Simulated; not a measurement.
`CO[Si](N)(F)Cl`. Charge 0, multiplicity 1.

```xyz
11

C    -0.183   -0.059    1.914
O    -0.108   -0.571    0.598
Si    0.183    0.303   -0.728
N    -0.120   -0.658   -2.067
F    -0.708    1.621   -0.633
Cl    2.099    1.000   -0.830
H    -0.536   -0.860    2.564
H     0.802    0.267    2.260
H    -0.879    0.782    1.974
H    -0.881   -1.313   -2.099
H     0.330   -0.514   -2.952
```

Question: What are the harmonic wavenumbers in cm⁻¹ at PBE0-D4/def2-TZVP (finite differences of forces, unscaled)? (Best estimate.)

Answer: Computed: 67, 82, 122, 166, 190, 227, 271, 309, 333, 404, 539, 746, 845, 901, 980, 1161, 1186, 1223, 1484, 1498, 1500, 1571, 3037, 3107, 3137, 3640, 3742.

Question: Is this a minimum?

Answer: Yes, all 27 modes are real.

Question: Give the ideal-gas thermochemistry at 298.15 K and 1 bar (rigid rotor, harmonic oscillator; point group C1, symmetry number 1).

Answer: Zero-point energy 194.2 kJ/mol; H(298) − E = 220.0 kJ/mol; entropy 388.6 J/(mol·K), of which translation 169.5, rotation 117.4, vibration 101.7; G(298) − E = 104.1 kJ/mol. Modes under 100 cm⁻¹ are hindered rotations or soft bends, so the harmonic entropy is rough.

Question: And at 400, 500, 600, 800 and 1000 K?

Answer: 
```
T (K)  H − E (kJ/mol)  S (J/mol/K)  G − E (kJ/mol)
  400           233.8        428.2            62.5
  500           249.0        462.1            17.9
  600           265.5        492.2           -29.8
  800           301.7        544.2          -133.6
 1000           341.1        588.1          -246.9
```

Wall-clock times of runs on this molecule (11 atoms): PBE0-D4/def2-TZVP relaxation, 45 s; PBE0-D4/def2-TZVP vibrational analysis, 2.9 min. They ran on 4 threads of Arm Neoverse V2. The hosts were shared with other jobs. The program was a development build.
